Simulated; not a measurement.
`F[CH2][GaH][SiH2]Cl` + `S[CH2][GaH2]` → `F[CH2][GaH][SH]` + `Cl[SiH2][CH2][GaH2]`  (redistribution)

Isolated molecules relaxed with PBE0-D4/def2-TZVP; ΔE leaves out vibrations. CBS: MP2 limit from def2 TZ/QZ plus the TZ coupled-cluster correction, frozen cores. DFT in def2-TZVPP. For Ga outer-core shells are correlated without core-valence functions, which leaves a few kJ/mol of doubt a bond. Scalar relativity is left out up to krypton. Each species was taken in one conformer, which may not be the lowest. Close contacts that the SMILES don't draw, and that count in the energies: Ga···S 2.62 Å in `S[CH2][GaH2]`; Ga···Cl 2.78 Å in `Cl[SiH2][CH2][GaH2]`.

```csv
level,ΔE (kJ/mol)
r2SCAN-D4,-168.5
PBE0-D4,-162.3
MP2/def2-TZVPP,-179.2
CCSD(T)/def2-TZVPP,-170.3
MP2/def2-QZVPP,-178.2
SCS-MP2/def2-QZVPP,-173.3
HF/CBS(def2),-174.1
MP2/CBS(def2),-177.7
```

What does CCSD(T)/CBS give? (Estimate.)

Computed: -168.8 kJ/mol. The listed levels differ from it by 0.3, 6.5, -10.4, -1.5, -9.4, -4.5, -5.3, -8.9 kJ/mol.

Largest T1 diagnostic among the species: 0.013.

From PBE to PBE0 (25 % exact exchange), in def2-TZVPP and without D4, ΔE moves by −8.8 kJ/mol. The D4 term adds −4.4 kJ/mol with B3LYP and −2.2 kJ/mol with PBE0; it sums over pairs of atoms, weighted by their polarisabilities, and B3LYP, whose exchange is more repulsive, gets the larger term.

B3LYP here is the variant with VWN-RPA as its local correlation; programs differ in this.

CCSD(T)/CBS has its own doubt, a few kJ/mol and more with outer-core shells, so smaller differences from it don't rank the levels.

Wall times of runs on species here (8 to 10 atoms): PBE0-D4/def2-TZVPP single point (4 runs), 0.95 to 4.1 s each; MP2/def2-QZVPP single point (4 runs), 5.5 to 27 s each; PBE0-D4/def2-TZVP relaxation (4 runs), 7.5 to 57 s each; PBE0-D4/def2-TZVP vibrational analysis (2 runs), 93 s to 4.7 min each. They ran on 2 to 4 threads of AMD EPYC 9B45 or Arm Neoverse V2 (where recorded). Some hosts were shared with other jobs. The program was a development build.
